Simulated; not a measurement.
Cu V, configuration [Ar] 3d7. All-electron calculation, Dirac Kohn-Sham, HCTH/407, spin-unpolarised, spherical densities, finite nucleus; open shells are shared between the two j in proportion to 2j + 1; Fermi nuclear charge, rms radius 3.8823 fm. Program: a radial shooting solver on a logarithmic mesh with Libxc functionals.

Normalised radial functions P(r) = r R(r) (large component), r in bohr:

```
   r/bohr * 3s1/2, o 3d5/2 (the largest magnitude, 1.34, reaches the edge; | marks zero, & curves that meet)
   0.0035                             o  *
 0.004449                             o  *
  0.00561                             o   *
 0.007132                             o   *
 0.008995                             o    *
  0.01143                             o     *
  0.01442                             o      *
  0.01833                             o       *
  0.02312                             o       *
  0.02939                             o       *
  0.03706                             o      *
  0.04712                             o    *
  0.05942                             |o*
  0.07554                           * |o
  0.09526                      *      | o
   0.1211                 *           |   o
   0.1527               *             |     o
   0.1942                *            |        o
   0.2448                      *      |           o
   0.3113                             |   *           o
   0.3925                             |              *    o
    0.499                             |                     o *
   0.6293                             |                     o    *
      0.8                             |                   o  *
    1.009                             |              *o
    1.283                             |       *   o
    1.617                             |  *   o
    2.056                             |*  o
    2.593                             * o
```

3s1/2: eigenvalue -184.86 eV, 2 radial nodes at r = 0.0677, 0.288 bohr, <r> = 0.698 bohr, 90 % of the charge inside 1.04 bohr. 3d5/2: eigenvalue -71.730 eV, 0 radial nodes, <r> = 0.800 bohr, 90 % of the charge inside 1.33 bohr.

Cost: the run behind this took 0.12 s on one thread (processor not recorded).
